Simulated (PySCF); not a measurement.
## Dipole response of Fm⁵⁶⁺ (fermium, charge +56)

[Kr] 4d8, high-spin 3F determinant. Computed with PySCF 2.14 in an uncontracted even-tempered set (18 s from 8.3 bohr⁻², ratio 2.5; 14 p from 11 bohr⁻², ratio 2.5; 8 d from 11 bohr⁻², ratio 2.5; 4 f from 50 bohr⁻², ratio 2.7; 3 g from 75 bohr⁻², ratio 2.7), with the spin-free X2C one-electron Hamiltonian (Gaussian nucleus). Coupled (time-dependent) response in atomic units; α is the mean over directions.

```json
{"method": "UHF", "mean α (bohr³)": "0.005744", "C₆ (like pair)": "0.0008923", "S(−4)": "9.010e-06"}
```

S(−4) is the Cauchy moment in α(ω) = α(0) + S(−4) ω² + …

Spin-orbit coupling is absent.

α(iu) at UHF:

| u (hartree) | α(iu) (bohr³) |
| --- | --- |
| 0 | 0.005744 |
| 4.00 | 0.005606 |
| 8.00 | 0.005248 |
| 16.0 | 0.004318 |
| 24.0 | 0.003504 |
| 32.0 | 0.002892 |
| 40.0 | 0.002439 |
| 60.0 | 0.001727 |
| 80.0 | 0.001324 |
| 120 | 0.0008887 |
| 200 | 0.0005078 |

For an ion, C₆ is the dispersion term alone; charge-induced terms of lower order in 1/R come first.

Spin-orbit coupling is strong in this species (close to jj coupling), so the high-spin LS determinant is a model state, not a physical level.
